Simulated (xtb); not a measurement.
AuCl4 (SMILES [Cl][Au-]([Cl])([Cl])[Cl]), charge -1, singlet, from a rough starting geometry (GFN-xTB shapes and energies of metal compounds can be far from the true ones).

xtb was given this input:
```
$ xtb mol.xyz --gfn 2 --chrg -1 --opt vtight --json

# file mol.xyz
5

Au    -0.05323604     0.02712266    -0.01773346
Cl     2.11823959    -0.88093624    -0.01698028
Cl     0.85395775     2.08759311     0.00951793
Cl    -2.09859267     0.83456686    -0.01897691
Cl    -0.84140558    -2.08511642     0.00519887
```

Question: What does this run give for the HOMO-LUMO gap, total energy at the end of the optimisation?

Answer: 
```yaml
HOMO-LUMO gap: 1.93 eV
total_energy_at_the_end_of_the_optimisation: -22.4268 Eh
```
